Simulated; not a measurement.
Reactions of C₂H₅NSe (`CC(=N)[SeH]`).

Isolated molecules relaxed with PBE0-D4/def2-TZVP; ΔE leaves out vibrations. CBS: MP2 limit from def2 TZ/QZ plus the TZ coupled-cluster correction, frozen cores. This one scheme is used for every species. DFT in def2-TZVPP. Triplets are unrestricted, without spin–orbit coupling. For Se outer-core shells are correlated without core-valence functions, which leaves a few kJ/mol of doubt a bond. Scalar relativity is left out up to krypton. Each species was taken in one conformer, which may not be the lowest.

```
                                             reaction  CCSD(T)/CBS(def2) (kcal/mol)
            `CC(=N)[SeH]` + `BF` → `FB[SeH]` + `CC=N`                             ?
          `CC(=N)[SeH]` + `C#C` → `C#C[SeH]` + `CC=N`                           5.9
       `CC(=N)[SeH]` → `[CH2]` (triplet) + `N=C[SeH]`                         111.2
`CC(=N)[SeH]` + `N[SiH2]N` → `CN[SiH2]N` + `N=C[SeH]`                          17.2
```

Q: Fill in the missing values. (Estimate.)

A: the program gave: `CC(=N)[SeH]` + `BF` → `FB[SeH]` + `CC=N`: -22.3 kcal/mol.

Largest T1 diagnostic: 0.013, for `BF`.

Wall-clock times of runs on species here (3 to 12 atoms): PBE0-D4/def2-TZVPP single point (10 runs), 0.3 to 2.8 s each; PBE0-D4/def2-TZVP vibrational analysis (10 runs), 1.9 to 99 s each. They ran on 2 to 4 threads of various AMD EPYC and Arm Neoverse processors (where recorded). Some hosts were shared, and the program was a development build.
